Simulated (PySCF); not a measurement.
C$_{3}$H$_{3}$, charge +1, singlet, at the geometry optimised at the base level (a state made from the parent by changing its charge), atoms displaced at random by about 0.05 Å a coordinate; HF/6-31G, frequencies in PySCF.

Input for PySCF:
```python
from pyscf import gto, scf
from pyscf.hessian import thermo

mol = gto.M(
    atom='''
C     1.39100376   -0.28012256    0.04600315
C     0.13720927   -0.10499915    0.10582222
C    -1.28670861    0.10314326   -0.01485389
H     2.35976421   -0.41523859    0.37951071
H    -1.62887123    1.14609338   -0.74650687
H    -1.90182576   -0.53095773    0.32458965
''',
    basis='6-31g',
    charge=1,
    verbose=3,
)

mf = scf.RHF(mol)
mf.kernel()
hess = mf.Hessian().kernel()
freq = thermo.harmonic_analysis(mf.mol, hess)
thermo.dump_normal_mode(mf.mol, freq)
th = thermo.thermo(mf, freq['freq_au'], 298.15, 101325)
thermo.dump_thermo(mf.mol, th)
```

It wrote (shortened):

```
converged SCF energy = -114.846188570173
Mode                                 0                   1                   2
Irrep
Freq [cm^-1]                     -712.7697           -543.2484            351.0869
Reduced mass [au]                   1.2782              1.1929              1.5053
Force const [Dyne/A]               -0.3826             -0.2074              0.1093
Char temp [K]                       0.0000              0.0000            505.1358
Normal mode                   x     y     z       x     y     z       x     y     z
       0   C                -0.01 -0.07  0.02    0.03  0.06  0.01   -0.01 -0.04  0.08
       1   C                 0.02  0.09 -0.02   -0.01 -0.04 -0.08    0.00 -0.08 -0.11
       2   C                -0.04  0.04  0.00   -0.02 -0.01 -0.04   -0.02  0.05  0.01
       3   H                 0.01 -0.07 -0.03   -0.16 -0.37  0.41    0.15  0.72 -0.06
       4   H                -0.19 -0.10 -0.04   -0.07  0.11  0.23   -0.02  0.14  0.18
       5   H                 0.59 -0.60 -0.03    0.24  0.09  0.60    0.10  0.02  0.17
Mode                                 3                   4                   5
Irrep
Freq [cm^-1]                      659.0619            812.3713            944.4475
Reduced mass [au]                   1.3447              3.4304              4.2414
Force const [Dyne/A]                0.3441              1.3338              2.2290
Char temp [K]                     948.2433           1168.8214           1358.8497
Normal mode                   x     y     z       x     y     z       x     y     z
       0   C                -0.01  0.03  0.05    0.01  0.04 -0.11   -0.13  0.05  0.01
       1   C                -0.01 -0.03  0.08   -0.02 -0.13  0.15   -0.09 -0.03 -0.04
       2   C                -0.01 -0.00 -0.11   -0.01  0.08 -0.05    0.19 -0.00  0.04
       3   H                 0.20 -0.14 -0.71   -0.08  0.25  0.26   -0.13 -0.03 -0.06
       4   H                 0.00  0.11  0.11    0.02  0.03 -0.11    0.25 -0.08 -0.06
       5   H                 0.16  0.06  0.31    0.24 -0.13  0.01    0.26 -0.09 -0.02
Mode                                 6                   7                   8
Irrep
Freq [cm^-1]                      966.0479           1494.3821           1539.4505
Reduced mass [au]                   2.6632              1.1351              1.1046
Force const [Dyne/A]                1.4644              1.4935              1.5424
Char temp [K]                    1389.9279           2150.0832           2214.9265
Normal mode                   x     y     z       x     y     z       x     y     z
       0   C                -0.06 -0.09 -0.06    0.01  0.00 -0.01    0.02  0.01 -0.01
       1   C                 0.00  0.14  0.07   -0.00  0.02 -0.01   -0.01  0.01 -0.01
       2   C                 0.05 -0.09 -0.08   -0.06 -0.06  0.04   -0.08  0.02 -0.01
       3   H                -0.08  0.30  0.19    0.02  0.02 -0.01    0.02  0.01 -0.01
       4   H                 0.06  0.15  0.32    0.50  0.62 -0.44    0.75 -0.48  0.31
       5   H                 0.01  0.11  0.21    0.06 -0.16  0.12    0.02 -0.06  0.02
Mode                                 9                  10                  11
Irrep
Freq [cm^-1]                     1836.7962           3867.4339           4886.3189
Reduced mass [au]                   7.3514              1.1147              1.0887
Force const [Dyne/A]               14.6132              9.8228             15.3147
Char temp [K]                    2642.7408           5564.3764           7030.3250
Normal mode                   x     y     z       x     y     z       x     y     z
       0   C                -0.16  0.03  0.01   -0.09  0.01 -0.02    0.00  0.00 -0.00
       1   C                 0.22 -0.03 -0.00    0.01 -0.00 -0.00   -0.00 -0.00  0.00
       2   C                -0.04  0.00 -0.00   -0.00 -0.00 -0.00    0.05  0.05 -0.03
       3   H                -0.23 -0.02 -0.03    0.89 -0.13  0.29    0.00  0.00 -0.00
       4   H                 0.04 -0.01 -0.01    0.00  0.00 -0.00   -0.00 -0.01  0.01
       5   H                -0.04  0.00  0.01    0.00  0.00  0.00   -0.62 -0.64  0.34
temperature 298.1500 [K]
pressure 101325.00 [Pa]
Rotational constants [GHz] 223.95504 8.91494 8.60326
Symmetry number 1
Zero-point energy (ZPE) 0.03954 [Eh]   103820.291 [J/mol]
                           tot       elec      trans        rot        vib
Entropy [J/mol/K]       248.305      0.000    154.455     85.624      8.227
Cv [J/mol/K]             42.244      0.000     12.472     12.472     17.300
Cp [J/mol/K]             50.558      0.000     20.786     12.472     17.300
Internal energy [J/mol]                      3718.434   3718.434 105561.544
Internal energy [Eh]   -114.80315  -114.84619
Enthalpy [J/mol]                             6197.391   3718.434 105561.544
Enthalpy [Eh]          -114.80221
Gibbs free energy [J/mol]                  -39853.320 -21810.278 103108.768
Gibbs free energy [Eh] -114.83040
```
